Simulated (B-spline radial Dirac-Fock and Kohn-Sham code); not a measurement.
## X-ray scattering factor of Hg⁵⁷⁺

System: mercury as Hg⁵⁷⁺, [Ar] 3d5.

The run's input, task.json:

```json
{"items": [{
  "Z": 80,
  "q": 57,
  "cfg": [[1, 0, 2], [2, 0, 2], [2, 1, 6], [3, 0, 2], [3, 1, 6], [3, 2, 5]],
  "A": 202,
  "rrms": 5.4648,
  "do": ["scatter"],
  "s": [0.0, 0.09, 0.11, 0.12, 0.15, 0.17, 0.2, 0.24, 0.28, 0.32, 0.38, 0.44, 0.52, 0.61, 0.72, 0.84, 0.99, 1.15, 1.35, 1.59, 1.86, 2.18, 2.56],
  "pz": [0, 0.1, 0.2, 0.3, 0.4, 0.5, 0.6, 0.8, 1.0, 1.2, 1.4, 1.6, 1.8, 2.0, 2.5, 3.0, 4.0, 5.0, 7.0, 10.0, 15.0, 20.0, 30.0, 40.0, 60.0, 100.0],
  "hv_scatter": [1000, 8047.8, 17479.3, 20000, 30000, 50000, 500000, 1000000]
}]}
```

Launch: `python xray_run.py task.json out`

Method: configuration-average Dirac-Fock orbitals. Computed with an atomic code on a B-spline grid. f₀ is the Fourier transform of the spherical electron density, S the Waller-Hartree incoherent function, and s = sin θ/λ.

| s (Å⁻¹) | f₀ | S |
| --- | --- | --- |
| 0 | 23.000 | 0.000 |
| 0.09 | 22.973 | 0.025 |
| 0.11 | 22.960 | 0.037 |
| 0.12 | 22.952 | 0.044 |
| 0.15 | 22.925 | 0.069 |
| 0.17 | 22.904 | 0.089 |
| 0.2 | 22.868 | 0.123 |
| 0.24 | 22.810 | 0.177 |
| 0.28 | 22.741 | 0.240 |
| 0.32 | 22.663 | 0.312 |
| 0.38 | 22.527 | 0.437 |
| 0.44 | 22.369 | 0.583 |
| 0.52 | 22.125 | 0.805 |
| 0.61 | 21.809 | 1.093 |
| 0.72 | 21.365 | 1.494 |
| 0.84 | 20.815 | 1.984 |
| 0.99 | 20.047 | 2.661 |
| 1.15 | 19.145 | 3.441 |
| 1.35 | 17.936 | 4.468 |
| 1.59 | 16.422 | 5.726 |
| 1.86 | 14.720 | 7.112 |
| 2.18 | 12.812 | 8.648 |
| 2.56 | 10.825 | 10.267 |

f₀ starts at the number of electrons, 23, and has fallen to half at s ≈ 2.43 Å⁻¹. The sum of ⟨r²⟩ over the electrons is 0.4511 bohr².
